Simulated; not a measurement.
The numbers below are computed, except where a source is named.
Task: Spin polarisation of the 2p3 shell in N. Start: [He] 2s2 2p(up 1.5, down 1.5); electrons of 2p are moved from spin down to spin up, other shells keep equal spins. Level of theory: scalar-relativistic Kohn-Sham, r2SCAN, spin-polarised, spherical densities, finite nucleus; meta-GGA in the generalised Kohn-Sham scheme; Fermi nuclear charge, rms radius of each element as measured or else 0.836 A^(1/3) + 0.57 fm (a radial shooting solver on a logarithmic mesh with Libxc functionals). Estimate the energy gained and the exchange splitting at a moment of 3 Bohr magnetons.

Result: At moment 3 the spin-polarisation energy is -4.321 eV and the 2p exchange splitting 5.745 eV, that is 1.915 eV per Bohr magneton; E = -I m^2/4 would give I = 1.920 eV.

Cost: of two timed runs behind this, the shorter needed 0.08 s of wall time and the longer 0.09 s, on one thread (processor not recorded).
